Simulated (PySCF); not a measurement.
Screening by computed properties: pick the candidate that meets the target.

All species are isolated and taken at one optimised geometry, non-relativistic unless stated; the electronic structure was computed with PySCF and density fitting.

Dipoles, sizes and rotational constants follow the conformer. The torsions of the flexible species, by atom-mapped SMILES:
- `[CH2:1]=[C:2]([CH2:3][CH3:4])[c:5]1[n:6][c:7]([CH3:8])[n:9][s:10]1`: C1–C2–C3–C4 110°, C1–C2–C5–N6 168°
- `[CH3:1][C:2](=[O:3])[c:4]1[n:5][cH:6][s:7][n:8]1`: C1–C2–C4–N5 1°
- `[CH3:1][O:2][SiH2:3][PH2:4]`: C1–O2–Si3–P4 57°, H–P4–Si3–O2 179°, H–P4–Si3–O2 85°

The conformers of `[SiH3]N[C@@H]1CBCCC1` aren't listed.

Question: Wanted: static isotropic polarisability above 100 au (CAM-B3LYP/def2-SVPD) and lowest triplet excitation (Tamm–Dancoff) below 3.4 eV (TDA CAM-B3LYP/def2-SVPD), at PBE0-D3(BJ)/def2-SVP geometries. Which candidate meets both?
A. `C=C(CC)C1=NC(C)=NS1`
B. `[OH][Cu]<-[S]1CCCC1`
C. `[SiH3]N[C@@H]1CBCCC1`
D. `c1[se]ccc1C`

Answer: A. Computed values:
```
             species  static isotropic polarisability  lowest triplet excitation (Tamm–Dancoff)
         c1[se]ccc1C                          82.3 au                                   3.62 eV
 [OH][Cu]<-[S]1CCCC1                          91.9 au                                   4.31 eV
[SiH3]N[C@@H]1CBCCC1                         105.9 au                                   5.27 eV
 C=C(CC)C1=NC(C)=NS1                         115.9 au                                   3.09 eV
```

Question: Wanted: electronic spatial extent ⟨r²⟩ about the centre of nuclear charge above 1000 bohr² (PBE0/def2-SVPD) and dipole moment above 1 D (PBE0/def2-SVPD), at PBE0-D3(BJ)/def2-SVP geometries. Which candidate meets both?
A. `[CH3][AlH][C]#CC`
B. `CO[SiH2]P`
C. `c1snc(n1)C(C)=O`
D. `[CH3][Ge]([CH3])([F])[F]`

Answer: C. Computed values:
```csv
species,electronic spatial extent ⟨r²⟩ about the centre of nuclear charge,dipole moment
[CH3][Ge]([CH3])([F])[F],582 bohr²,3.62 D
CO[SiH2]P,632 bohr²,0.42 D
[CH3][AlH][C]#CC,923 bohr²,1.46 D
c1snc(n1)C(C)=O,1109 bohr²,4.35 D
```

Wall time of the runs: TDDFT PBE0/def2-SVPD (4 runs, 11 to 12 atoms), 23 to 87 s each; TDDFT CAM-B3LYP/def2-SVPD (4 runs, 12 to 22 atoms), 2.6 to 15 min each. They ran on one thread of various Arm Neoverse and Intel Xeon processors (where recorded). Each time covers all that its run computed. Some hosts were shared with other jobs.
